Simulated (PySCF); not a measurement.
Question: Write a Z-matrix for InChI=1S/C3H3Cl2FO/c4-3(5,6)2-1-7-2/h2H,1H2/t2-/m0/s1 as optimised with PBE0-D3(BJ)/def2-SVP.

Answer: 
Z-matrix in Å and degrees, rows numbered from 1:
```
F 
C   1  1.3409
Cl  2  1.7680  1  108.39
Cl  2  1.7809  1  108.09  3   119.58
C   2  1.5133  1  109.38  3  -122.93
C   5  1.4569  2  122.81  1   155.22
O   5  1.3945  2  117.90  1    85.30
H   5  1.0993  2  110.63  1   -52.58
H   6  1.0964  5  118.61  7  -104.30
H   6  1.0962  5  119.28  7   103.37
```

The 2 C–O bonds span 1.394 Å (C5–O7, drawn single) to 1.414 Å (C6–O7, drawn single), a spread of 0.020 Å. The 2 C–C bonds span 1.457 Å (C5–C6, drawn single) to 1.513 Å (C2–C5, drawn single), a spread of 0.056 Å. Of the pairs four or more bonds apart, Cl3···H10 is among the closest relative to their van der Waals radii: 2.76 Å, 93 % of the sum of Bondi's values. The 3-membered ring C5–C6–O7 has internal angles of 58.1° to 62.5°.

Theory: PBE0-D3(BJ)/def2-SVP geometry optimisation, gas phase in PySCF.

Point group: C1 (no symmetry element, even within 0.4 Å). No frequency check. One conformer, not necessarily the lowest (F1–C2–C5–C6 155°).

The PBE0-D3(BJ)/def2-SVP geometry optimisation behind this (10 atoms in its input) took 53 s of wall time on one thread of Arm Neoverse N1, with a peak memory of 0.51 GiB. The host was shared with other jobs.
